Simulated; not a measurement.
Basis sets compared for W(CH)Me3 (C4H10W). Total charge 0; singlet. Geometry PBE-D4/def2-SVP. The program on 4 threads of Arm Neoverse V2 on a shared host; times are rough, and most runs start from earlier orbitals.

Cartesian coordinates in Å:
```
W -0.075 0.074 0.013
C -1.318 1.304 0.233
H -2.096 2.072 0.371
C 0.040 -0.084 -2.092
H 0.820 -0.833 -2.371
H 0.288 0.889 -2.569
H -0.936 -0.410 -2.515
C -0.906 -1.596 1.008
H -0.212 -2.467 0.924
H -1.895 -1.881 0.587
H -1.067 -1.369 2.085
C 1.603 0.950 0.953
H 1.402 1.191 2.020
H 1.879 1.905 0.454
H 2.473 0.252 0.898
```

In the def2 sets W takes a core potential; there is no spin–orbit coupling. The restricted singlet is unstable towards broken spin symmetry in Hartree–Fock (as tested in another run); at PBE-D4/def2-SVP, PBE-D4/def2-TZVP, PBE-D4/def2-TZVPD, PBE0-D4/def2-SVP and others this wasn't settled.

Binding counts from free atoms (W quintet, C triplet, H doublet) in the same basis, without a counterpoise term.

```json
{"level": "PBE-D4/def2-SVP", "functions": "138", "energy (Eh)": "-225.1804", "HOMO (eV)": "-5.41", "LUMO (eV)": "-1.99", "binding per atom (eV)": "–", "wall time": "1.4 s"}
{"level": "PBE-D4/def2-TZVP", "functions": "224", "energy (Eh)": "-225.3708", "HOMO (eV)": "-5.47", "LUMO (eV)": "-2.13", "binding per atom (eV)": "–", "wall time": "2.1 s"}
{"level": "PBE0-D4/def2-SVP", "functions": "138", "energy (Eh)": "-225.1427", "HOMO (eV)": "-6.57", "LUMO (eV)": "-1.21", "binding per atom (eV)": "–", "wall time": "1.7 s"}
{"level": "PBE0-D4/def2-TZVP (with forces)", "functions": "224", "energy (Eh)": "-225.3307", "HOMO (eV)": "-6.58", "LUMO (eV)": "-1.29", "binding per atom (eV)": "–", "wall time": "4.8 s"}
{"level": "ωB97M-V/def2-TZVP", "functions": "224", "energy (Eh)": "-225.3275", "HOMO (eV)": "-8.82", "LUMO (eV)": "0.66", "binding per atom (eV)": "3.93", "wall time": "11 s"}
```

**Question.** Estimate the rows for PBE-D4/def2-TZVPD, PBE0-D4/def2-TZVPD, ωB97M-V/def2-TZVPD.

**Answer.** 
```
             level  functions  energy (Eh)  HOMO (eV)  LUMO (eV)  binding per atom (eV)  wall time
 PBE-D4/def2-TZVPD        281    -225.3719      -5.49      -2.16                      –      3.4 s
PBE0-D4/def2-TZVPD        281    -225.3316      -6.59      -1.31                      –      4.5 s
ωB97M-V/def2-TZVPD        281    -225.3286      -8.83       0.61                   3.93       16 s
```
